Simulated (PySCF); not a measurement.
**Nuclear repulsion and electron count by hand**

System: ketene (C2H2O), singlet, at a GFN2-xTB geometry. Level: CCSD(T)/6-31G** (PySCF). Sums are taken with unrounded values, so a last digit can differ.

Coordinates (Å):

```
atom         x         y         z
----  --------  --------  --------
C1    -0.01148   0.02136  -1.19190
C2     0.00093  -0.00173   0.09650
H3     0.00250   0.94826  -1.73006
H4    -0.03614  -0.88566  -1.76256
O5     0.01212  -0.02255   1.25813
```

Question: Work out the nuclear repulsion energy and the numbers of alpha and beta electrons.

Answer: In atomic units each pair adds Z_i Z_j / r_ij, with r in bohr (1 bohr = 0.529177 Å).
| pair | r (Å) | r (bohr) | Z_i Z_j | term (Eh) |
|---|---|---|---|---|
| C1-C2 | 1.2887 | 2.4352 | 36 | 14.7830 |
| C1-H3 | 1.0719 | 2.0256 | 6 | 2.9621 |
| C1-H4 | 1.0719 | 2.0256 | 6 | 2.9621 |
| C1-O5 | 2.4505 | 4.6308 | 48 | 10.3653 |
| C2-H3 | 2.0588 | 3.8906 | 6 | 1.5422 |
| C2-H4 | 2.0588 | 3.8906 | 6 | 1.5422 |
| C2-O5 | 1.1619 | 2.1956 | 48 | 21.8617 |
| H3-H4 | 1.8346 | 3.4669 | 1 | 0.2884 |
| H3-O5 | 3.1420 | 5.9374 | 8 | 1.3474 |
| H4-O5 | 3.1420 | 5.9374 | 8 | 1.3474 |
The sum is 59.0017 Eh; PySCF gives 59.0017 Eh. The atomic numbers add up to 22, so at charge +0 there are 22 electrons; multiplicity 1 means 0 unpaired, so 11 alpha and 11 beta.
